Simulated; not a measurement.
Ionisation ladder of palladium, from Pd XXIII to Pd XLIV. Each ion is in the ground configuration listed by NIST, and IE = E(next ion) - E(this ion). Calculated with a radial shooting solver on a logarithmic mesh with Libxc functionals: scalar-relativistic Kohn-Sham, LDA (Slater exchange, VWN5 correlation), spin-polarised, spherical densities, finite nucleus; open shells are filled with parallel spins first (spin-orbit coupling, left out, can overturn this in heavy ions); Fermi nuclear charge, rms radius 4.5318 fm.

species     configuration  E (hartree)  IE, Delta-SCF (eV)  -e(HOMO) (eV)     HOMO  <r> HOMO (bohr)  IE, NIST (eV)       kind  error (eV)
Pd XXIII         [Ar] 3d6  -4779.48407              1065.3         1032.9  3d down            0.326           1065     theory        +0.3
Pd XXIV          [Ar] 3d5  -4740.33427              1150.2         1116.2    3d up            0.320           1145     theory        +5.2
Pd XXV           [Ar] 3d4  -4698.06387              1219.8         1185.1    3d up            0.315           1218     theory        +1.8
Pd XXVI          [Ar] 3d3  -4653.23771              1290.6         1255.3    3d up            0.311           1290     theory        +0.6
Pd XXVII         [Ar] 3d2  -4605.80908              1362.6         1326.7    3d up            0.307           1366     theory        -3.4
Pd XXVIII        [Ar] 3d1  -4555.73456              1435.7         1399.3    3d up            0.303           1438     theory        -2.3
Pd XXIX              [Ar]  -4502.97530              1657.5         1625.0       3p            0.335           1644  semi-emp.       +13.5
Pd XXX       [Ne] 3s2 3p5  -4442.06460              1723.4         1690.9  3p down            0.332           1706  semi-emp.       +17.2
Pd XXXI      [Ne] 3s2 3p4  -4378.73259              1788.7         1756.7  3p down            0.330           1781  semi-emp.        +7.4
Pd XXXII     [Ne] 3s2 3p3  -4312.99886              1873.8         1839.9    3p up            0.326           1869  semi-emp.        +4.8
Pd XXXIII    [Ne] 3s2 3p2  -4244.13942              1942.3         1908.5    3p up            0.324           1962  semi-emp.       -19.7
Pd XXXIV     [Ne] 3s2 3p1  -4172.76046              2010.2         1976.9    3p up            0.321           2016  semi-emp.        -5.8
Pd XXXV          [Ne] 3s2  -4098.88534              2180.1         2150.6       3s            0.330           2181  semi-emp.        -0.9
Pd XXXVI         [Ne] 3s1  -4018.76687              2252.9         2223.5    3s up            0.327         2248.9  semi-emp.        +4.0
Pd XXXVII            [Ne]  -3935.97444              5332.8         5240.1       2p            0.118           5284  semi-emp.       +48.8
Pd XXXVIII   [He] 2s2 2p5  -3739.99613              5520.8         5428.4  2p down            0.117           5475  semi-emp.       +45.8
Pd XXXIX     [He] 2s2 2p4  -3537.10917              5706.2         5615.6  2p down            0.116           5683  semi-emp.       +23.2
Pd XL        [He] 2s2 2p3  -3327.41105              5959.1         5861.6    2p up            0.114           5880  semi-emp.       +79.1
Pd XLI       [He] 2s2 2p2  -3108.41762              6156.1         6058.9    2p up            0.113           6242  semi-emp.       -85.9
Pd XLII      [He] 2s2 2p1  -2882.18685              6350.0         6254.9    2p up            0.112           6469  semi-emp.      -119.0
Pd XLIII         [He] 2s2  -2648.82810              6756.3         6684.6       2s            0.130           6759  semi-emp.        -2.7
Pd XLIV          [He] 2s1  -2400.53810              6944.3         6872.5    2s up            0.129         6943.1     theory        +1.2

Reference values: NIST Atomic Spectra Database (exp. = measured, semi-emp. = semi-empirical, theory = theoretical value adopted there). Errors are taken from the NIST values before rounding. The ionisation energy per charge of the ion left behind rises most, in proportion, at Pd XXXVII ([Ne]), from 62.580 to 144.13 eV. Against the entries that are not theoretical the mean signed error is +0.1 % and the largest -1.8 %. Open shells are spherical and high-spin; term and fine-structure splittings are not resolved.

Run times: 23 timed runs behind this took 0.04 to 0.13 s of wall time each (median 0.1 s), on one thread (processor not recorded).
